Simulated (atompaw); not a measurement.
rubidium: PAW (atompaw) pseudisation with PBE, scalar-relativistic reference atom.

The input file (atompaw 4.2.0.5):

```
Rb 37
GGA-PBE scalarrelativistic loggrid 1500 logderivrange -4 5 226
5 5 3 0 0 0
5 0 1
5 1 0
0 0 0
c
c
c
v
v
c
c
v
v
c
2
2.80 2.65 1.90 2.05
n
n
y
-0.1
y
0.3
n
bloechl sinc
3 0 troulliermartins
PWSCFOUT
UPFDX 0.0125d0 UPFXMIN -7.d0 UPFZMESH 37.d0
END
```

Command:

```bash
atompaw < Rb.input > Rb.log
```

Resulting log (summary file):

```
Completed calculations for Rb (AE)

 Exchange-correlation type: GGA, Perdew-Burke-Ernzerhof

 Radial integration grid is logarithmic
 r0 =   2.3004967E-04 h =   8.5118378E-03   n =      1500 rmax =   8.0000000E+01

 Scalar relativistic calculation

 AEatom converged in  35 iterations
   nz     =  37.00
   delta  =       9.099731687110E-15

 All Electron Orbital energies:
  n  l      occupancy      energy
  1  0      2.0000000E+00 -1.1049653E+03
  2  0      2.0000000E+00 -1.4760271E+02
  3  0      2.0000000E+00 -2.1902673E+01
  4  0      2.0000000E+00 -2.3441379E+00
  5  0      1.0000000E+00 -1.6401295E-01
  2  1      6.0000000E+00 -1.3084553E+02
  3  1      6.0000000E+00 -1.6528056E+01
  4  1      6.0000000E+00 -1.1733486E+00
  5  1      0.0000000E+00 -5.5035104E-02
  3  2      1.0000000E+01 -7.6411717E+00

 Total energy
   Total                    :    -5962.39294121810417

 ---
 Completed calculations for Rb (SC)

 Exchange-correlation type: GGA, Perdew-Burke-Ernzerhof

 Radial integration grid is logarithmic
 r0 =   2.3004967E-04 h =   8.5118378E-03   n =      1500 rmax =   8.0000000E+01

 Scalar relativistic calculation

 SCatom converged in   4 iterations
   nz     =  37.00
   delta  =       2.744548769839E-17

 Valence Electron Orbital energies:
  n  l      occupancy      energy
   4  0      2.0000000E+00 -2.3441379E+00
   5  0      1.0000000E+00 -1.6401295E-01
   4  1      6.0000000E+00 -1.1733486E+00
   5  1      0.0000000E+00 -5.5035104E-02

 Total energy
   Total                    :    -5962.39294121996045
   Valence                  :     -239.84879698731459

 PAW parameters:
       lmax =            2
         rc =    2.8201658468882842
        irc =         1107
   rc_shape =    2.6570269816264633
    rc_vloc =    1.9063912569511665
    rc_core =    2.0581911194652536
   Vloc: Norm-conserving Troullier-Martins with l= 3;e=   0.0000E+00
   Projector type: Bloechl + Gram-Schmidt ortho.
   Sinc^2 compensation charge shape zeroed at   2.6570E+00

 Number of basis functions     6
 No.   n  nodes  l      Energy         Cp coeff         Occ
  1    4    3    0   -0.2344138E+01 -0.8698669E+01  0.2000000E+01
  2    5    4    0   -0.1640130E+00 -0.1088067E+02  0.1000000E+01
  3    4    2    1   -0.1173349E+01 -0.5031999E+01  0.6000000E+01
  4    5    3    1   -0.5503510E-01 -0.6109446E+01  0.0000000E+00
  5  999    1    2   -0.1000000E+00 -0.1967526E+01  0.0000000E+00
  6  999    2    2    0.3000000E+00  0.1100438E+02  0.0000000E+00

 Eigenvalues of overlap operator (in the basis of projectors):
    1        1.66557715E-02
    2        3.64529841E-02
    3        2.51557464E-01
    4        2.07472769E+00
    5        4.17668096E+00
    6        8.51912576E+00

 Orbital leakage outside PAW augmentation regions
   orb  is_core?  %out_of_sphere
   1 0    T           0.00
   2 0    T           0.00
   3 0    T           0.00
   4 0    F           1.75
   5 0    F          92.71
   2 1    T           0.00
   3 1    T           0.00
   4 1    F           6.91
   5 1    F          98.10
   3 2    T           0.00

 Summary of PAW energies
   Total valence energy     :   -239.84879647381359
   Smooth energy            :   -156.92553654843090
   One center               :    -82.92325992538268
   Smooth kinetic           :     63.31545938607773
   Vloc energy              :   -196.72556700524180
   Smooth exch-corr         :    -37.15614007986937
   One-center xc            :   -164.16804555185254

  Detected negative values for pseudo core + nhat
    which may cause trouble
  Please try reducing rc_core and or adjusting compensation charge shape
```

The run took about 11 s on one core of a shared server CPU.
